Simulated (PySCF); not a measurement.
# Ionisation energy of At⁶⁹⁺ by level of theory

At⁶⁹⁺ [Ne] 3s2 3p4 (3P) → At⁷⁰⁺ [Ne] 3s2 3p3 (4S), as a difference of total energies. Computed with PySCF 2.14 in an uncontracted even-tempered set (17 s from 21 bohr⁻², ratio 2.5; 13 p from 27 bohr⁻², ratio 2.5; 4 d from 110 bohr⁻², ratio 2.7; 4 f from 160 bohr⁻², ratio 2.7), with scalar relativity by spin-free X2C-1e. Correlated levels: outer shells: 1s2 frozen; virtual orbitals above 40 to 60 times the deepest correlated orbital energy dropped. The calculations carry no spin-orbit coupling.

| method | ionisation energy (eV) |
| --- | --- |
| UHF | 8525.8 |
| LDA | 8528.2 |
| PBE | 8530.2 |
| PBE0 | 8529.7 |
| r2SCAN | 8529.4 |
| PBEsol | 8528.6 |
| M06-L | 8527.7 |
| MP2 (outer shells) | 8527.1 |
| SCS-MP2 (outer shells) | 8527.1 |

Spin-orbit coupling is strong in these open shells (close to jj coupling). The scalar numbers leave it out and a first-order estimate fails, so it can dominate the gap to the real levels.

The ground level that NIST lists for one species does not belong to the high-spin term computed here, so part of any gap is the choice of state.

Breit and QED terms and the two-electron picture change are absent.

For comparison: 8330 ± 50 eV (theoretical estimate listed by NIST; NIST Atomic Spectra Database, ionization energies).
